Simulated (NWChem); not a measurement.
System: BNH3ClF2; SMILES of its parts FB(F)Cl.N

```xyz
8

B      0.1881     0.3309    -0.0001
F      0.7197     0.8400     1.1456
F      0.7187     0.8411    -1.1458
Cl     0.0486    -1.5096    -0.0010
N     -1.3818     0.8450     0.0011
H     -1.8545     0.5256    -0.8458
H     -1.4222     1.8662     0.0409
H     -1.8741     0.4599     0.8086
```
Atoms are numbered in this order, from 1.

All runs use the structure optimised with PBE0/def2-SVP.

### Question
Give the principal values of the shielding tensors (ppm) of B1, F2, F3, Cl4, N5 from BHandHLYP/pcSseg-1, GIAO (NWChem), with their diamagnetic and paramagnetic parts as GIAO splits them.

### Answer
```
atom    σ11    σ22     σ33  isotropic  diamagnetic  paramagnetic
----  -----  -----  ------  ---------  -----------  ------------
B1     87.8  108.7   111.7      102.7        187.8         -85.1
F2    307.0  323.5   359.5      330.0        473.0        -143.0
F3    306.7  324.5   358.8      330.0        473.0        -143.0
Cl4   837.8  846.8  1078.4      921.0       1148.6        -227.6
N5    186.7  189.9   222.6      199.8        317.8        -118.0
```
